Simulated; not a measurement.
Reaction (redistribution): `PBS` + `C#[C][SnH2][Cl]` → `C#CBP` + `[SH][SnH2][Cl]`

Calculated with an electronic-structure code (gas phase, PBE0-D4/def2-TZVP geometries, no zero-point term in ΔE). CBS: MP2 limit from def2 TZ/QZ plus the TZ coupled-cluster correction, frozen cores. DFT in def2-TZVPP. B3LYP here is the variant with VWN-RPA as its local correlation; programs differ in this. HSE06 is defined as in plane-wave codes. Elements past krypton have def2 core potentials. For Sn outer-core shells are correlated without core-valence functions, which leaves a few kJ/mol of doubt a bond. One conformer a species, not always the lowest.

```tsv
level	ΔE (kJ/mol)	difference from CCSD(T)/CBS
LDA (SPW92)	-23.4	-11.2
PBE-D4	-23.5	-11.3
revPBE-D4	-21.8	-9.6
BLYP-D4	-27.2	-15.0
r2SCAN-D4	-23.1	-10.9
B97M-V	-24.1	-11.9
B3LYP-D4	-24.5	-12.3
r2SCANh-D4	-21.9	-9.7
r2SCAN0-D4	-20.3	-8.1
HSE06-D4	-20.8	-8.6
BHLYP-D4	-21.8	-9.6
CAM-B3LYP-D4	-18.3	-6.1
ωB97X-V	-12.3	-0.1
B2PLYP	-17.1	-4.9
PBE-QIDH	-12.0	0.2
PBE	-24.1	-11.9
revPBE	-24.0	-11.8
BLYP	-28.8	-16.6
r2SCAN	-23.2	-11.0
PBE0	-20.6	-8.4
B3LYP	-25.6	-13.4
r2SCANh	-22.0	-9.8
HSE06	-21.2	-9.0
BHLYP	-22.3	-10.1
CAM-B3LYP	-18.7	-6.5
LC-ωPBE	-8.9	3.3
RPA@PBE/def2-TZVPP	1.1	13.3
HF/def2-SVP	-19.5	-7.3
MP2/def2-SVP	-2.8	9.4
CCSD/def2-SVP	-3.6	8.6
CCSD(T)/def2-SVP	-2.4	9.8
HF/def2-TZVPP	-19.1	-6.9
MP2/def2-TZVPP	-4.2	8.0
CCSD(T)/def2-TZVPP	-3.9	8.3
HF/def2-QZVPP	-20.4	-8.2
MP2/def2-QZVPP	-9.5	2.7
SCS-MP2/def2-QZVPP	-9.0	3.2
HF/CBS(def2)	-20.6	-8.4
MP2/CBS(def2)	-12.6	-0.4
CCSD/CBS(def2)	-13.6	-1.4
CCSD(T)/CBS	-12.2	0
```

Largest T1 diagnostic among the species: 0.017.

Leaving LDA and LC-ωPBE aside and taking each functional with its dispersion term where it has one, the values spread over 15.2 kJ/mol, from BLYP-D4 to PBE-QIDH. From PBE to PBE0 (25 % exact exchange), in def2-TZVPP and without D4, ΔE moves by +3.4 kJ/mol.

CCSD(T)/CBS has its own doubt, a few kJ/mol and more with outer-core shells, so smaller differences from it don't rank the levels.

Wall-clock times of runs on species here (6 to 8 atoms): CCSD(T)/def2-SVP single point (4 runs), 1.9 to 9.5 s each on 2 threads; BLYP-D4/def2-TZVPP single point (4 runs), 1.8 to 8 s each on 2 threads; CAM-B3LYP-D4/def2-TZVPP single point (4 runs), 2.9 to 8 s each on 2 threads; r2SCAN0-D4/def2-TZVPP single point (4 runs), 4 to 7.5 s each on 2 threads; CCSD(T)/def2-QZVPP single point, 13 s on one NVIDIA H100 GPU, with 2 threads; PBE0-D4/def2-TZVP vibrational analysis (3 runs), 69 s to 2 min each on 2 threads. They ran on Arm Neoverse V1 or Intel Xeon at 2.5 GHz (where recorded). Some hosts and some GPUs were shared, and the program was a development build.
